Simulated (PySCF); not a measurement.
# Electronic absorption of 5-fluoro-m-xylene

Compound: 5-fluoro-m-xylene, C8H9F.
InChI=1S/C8H9F/c1-6-3-7(2)5-8(9)4-6/h3-5H,1-2H3

Level of theory: TDDFT PBE0/def2-SVPD, vertical, gas phase, core orbitals frozen in the response (PySCF 2.14.0, density-fitted response routines). Isolated species at its PBE0-D3(BJ)/def2-SVP geometry, gas phase.

| state | λ (nm) | E (eV) | f | main configurations (H = HOMO, L = LUMO) |
| --- | --- | --- | --- | --- |
| S1 | 236.1 | 5.25 | 0.010 | H→L (62%), H-1→L+1 (37%) |
| S2 | 209.5 | 5.92 | 0.015 | H-1→L (61%), H→L+1 (37%) |
| S3 | 186.0 | 6.67 | 0.0008 | H→L+2 (98%) |
| S4 | 184.8 | 6.71 | 0.444 | H→L+1 (57%), H-1→L (35%) |
| S5 | 183.6 | 6.75 | 0.697 | H-1→L+1 (58%), H→L (34%) |
| S6 | 182.8 | 6.78 | 0.0015 | H-1→L+2 (97%) |

The lowest singlet lies at 5.25 eV (236 nm, ultraviolet) and is weak; its leading configuration is HOMO→LUMO (62%). The most intense listed level is S5 at 6.75 eV (184 nm, f = 0.697), 1.50 eV above S1. Löwdin shares by element: HOMO carbon 65% or more (atoms not listed hold the other 35%); LUMO carbon 68% or more (atoms not listed hold the other 32%). The listed states span 1.53 eV, and the widest gap between neighbours is 0.75 eV (S2 to S3). Weighted by f, the mean energy of these states is 6.71 eV. The oscillator strengths of these states sum to 1.168; summed over the whole spectrum of an exact calculation they would give the number of electrons, 66 (Thomas–Reiche–Kuhn). Orbitals of the list HOMO-3 to LUMO+2 that lie within 0.01 eV of each other are written together with a slash and their weights summed (≥ marks a lower bound); for degenerate orbitals outside that list single weights are arbitrary. The window holds the lowest 6 singlets.

Rough CPU time on one thread of a shared machine: about 2.1 min.

The TDDFT PBE0/def2-SVPD run behind this (18 atoms in its input) took 2.1 min of wall time on one thread (processor not recorded).
